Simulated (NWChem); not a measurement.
|  | SMILES | formula | geometry optimised at |
|---|---|---|---|
| A | [NH2][Ge]([OH])([OH])[F] | GeNH4O2F | PBE0/def2-SVP |
| B | F[SiH](I)F | SiHIF2 | PBE0/def2-SVP |
| C | [O]=[Cr](=[O])([F])[SH] | CrHSO2F | PBE0/def2-SVP |
| D | [NH2][Cr](=[O])(=[S])[Cl] | CrNH2SOCl | PBE0/def2-SVP |

Q: Rank by dipole moment, lowest first, as NWChem gives it at PW91/def2-SVP; def2 core potentials past Kr. Flexible species stand in one conformer each, which need not be the lowest.

A: B (1.18 D), A (1.57 D), C (1.97 D), D (3.67 D)
